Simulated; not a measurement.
Species: Si2+. Configuration: [He] 2s2 2p5 3s2 3d1 (not the ground configuration).

All-electron calculation, Dirac Kohn-Sham, PBE, spin-unpolarised, spherical densities, finite nucleus; open shells are shared between the two j in proportion to 2j + 1; Fermi nuclear charge, rms radius 3.1224 fm. Program: a radial shooting solver on a logarithmic mesh with Libxc functionals.

Energy parts (eV):
part                      energy
total                  -7746.446
kinetic                 7771.160
electron-nucleus      -18059.034
Hartree                 3063.371
exchange-correlation    -521.943

Orbitals (lengths in bohr, moments of r in powers of bohr):
\begin{tabular}{lrrr}
orbital & occ. & eigenvalue (eV) & <r^2> \\ \hline
1s1/2 & 2 & -1841.964 & 0.01665 \\
2s1/2 & 2 & -183.1837 & 0.3621 \\
2p1/2 & 1.66667 & -140.9697 & 0.3263 \\
2p3/2 & 3.33333 & -140.2629 & 0.3287 \\
3s1/2 & 2 & -33.8561 & 3.682 \\
3d3/2 & 0.4 & -13.4025 & 7.588 \\
3d5/2 & 0.6 & -13.3992 & 7.592 \\
\end{tabular}

The highest occupied level is 3d5/2 at -13.399 eV. The density falls to 0.001 e/bohr^3 at r = 3.79 bohr. The electron density at the nucleus is 1924 e/bohr^3.

The run behind this took 0.06 s of wall time on one thread (processor not recorded).
